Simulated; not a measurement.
Values are calculated unless marked as measured or tabulated.
No101+, 1 electrons, occupied as 1s1.

Code: a radial shooting solver on a logarithmic mesh with Libxc functionals. Model: Dirac Kohn-Sham, LB94 model potential, spin-unpolarised, spherical densities, finite nucleus; Fermi nuclear charge, rms radius 5.9 fm (estimated from 0.836 A^(1/3) + 0.57 fm).

Energy parts (eV):
| part | energy |
|---|---|
| kinetic | 248776.82 |
| electron-nucleus | -417966.85 |
| Hartree | 1146.13 |
(The LB94 potential has no energy functional, so no total or exchange-correlation energy is given.)

Orbitals (lengths in bohr, moments of r in powers of bohr; r(max) is where P^2 peaks):
| orbital | occ. | eigenvalue (eV) | r(max) | <r> | <r^2> |
|---|---|---|---|---|---|
| 1s1/2 | 1 | -168698.1 | 0.006588 | 0.01150 | 0.0001888 |
| 2s1/2 | 0 | -44038.83 | 0.03967 | 0.04545 | 0.002514 |
| 2p1/2 | 0 | -44070.34 | 0.02674 | 0.03557 | 0.001625 |
| 2p3/2 | 0 | -36500.88 | 0.03650 | 0.04634 | 0.002603 |

The highest occupied level is 1s1/2 at -168698 eV. For comparison, the ionisation energy in NIST's Atomic Spectra Database is 168804 eV (theoretical). In exact Kohn-Sham theory the highest level is minus the ionisation energy, but local and semilocal functionals leave it too shallow, through self-interaction and a potential that decays too fast; potentials with the right tail come closer.

Beside tabulated values, note that spin-unpolarised runs miss the spin-polarisation part of the exchange energy of open shells.

Timing: the calculation behind this took 0.05 s (wall time) on one thread (processor not recorded).
